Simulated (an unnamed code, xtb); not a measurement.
# Isomers of C5H4N2OS in order of energy

8 gas-phase structures of C5H4N2OS, from a drawn sample of its isomers (lower ones may exist). Each was relaxed with GFN2-xTB; where two conformers were screened, the lower at r2SCAN-D4/def2-SVP is listed:

A. `COc1cc(C#N)ns1`, a singlet
B. `N#Cc1cc(CS)on1`, a singlet
C. `C#Cc1nsc(OC)n1`, a singlet
D. `Cc1c(C#N)nsc1O`, a singlet
E. `C=Cc1nsnc1C=O`, a singlet
F. `C=C(C=O)c1ncsn1`, a singlet
G. `COc1sncc1C#N`, a singlet
H. `C=Nc1nc(C=O)cs1`, a singlet

Task: Make a reasoned guess at their ranking by r2SCAN-D4/def2-SVP single-point energy.

Result: Calculated order at r2SCAN-D4/def2-SVP: H (0.0), D (3.1), F (5.7), E (29.2), G (38.6), A (49.5), B (116.2), C (145.4) kJ/mol. Less than 1 kcal/mol parts H and D; D and F, so the order within those pairs means little. CCSD(T)/def2-SVP + ΔMP2/def2-TZVPP after further relaxation puts D lowest instead.

Energies above the lowest of each column, in kJ/mol; the last columns are at B3LYP-D3(BJ)/def2-SVP geometries and were run for some of them only (a dash: not run or not comparable):

```tsv
structure	GFN2-xTB	HF/STO-3G	r2SCAN-D4/def2-SVP	B3LYP-D3(BJ)/def2-SVP	CCSD(T)/def2-SVP + ΔMP2/def2-TZVPP
H	20.4	113.7	0.0	0.0	32.8
D	0.0	6.5	3.1	5.2	0.0
F	12.9	106.8	5.7	5.4	18.2
E	23.5	139.7	29.2	27.5	32.2
G	12.2	0.0	38.6	35.7	40.8
A	25.4	1.6	49.5	45.4	–
B	117.7	32.0	116.2	–	–
C	43.9	152.9	145.4	–	–
```

CCSD(T)/def2-SVP + ΔMP2/def2-TZVPP puts D lowest of those it was run on; HF/STO-3G picks G, r2SCAN-D4/def2-SVP picks H, B3LYP-D3(BJ)/def2-SVP picks H. CCSD(T)/def2-SVP + ΔMP2/def2-TZVPP orders those it was run on as D (0.0), F (18.2), E (32.2), H (32.8), G (40.8) kJ/mol. Less than 1 kcal/mol parts E and H, so the order within that pair means little. Some further structures that were screened fall inside this span and aren't listed. Flexible structures stand in one conformer each, not always the lowest. Frequencies (GFN2-xTB) were run for D, E, F, G, H alone. The ΔMP2 step shifts differences by up to 25.0 kJ/mol, which makes them less sure. ΔMP2 is the change of the MP2 energy from the smaller to the larger basis.

Over these structures GFN2-xTB departs from r2SCAN-D4/def2-SVP by 25.7 kJ/mol on average once a common shift is removed. The r2SCAN-D4/def2-SVP energy: about 2 s on a shared host (unnamed code).

Hardware for the timed runs behind this: 4 threads of Arm Neoverse V2. The machines were shared, and the unnamed code was a development build.
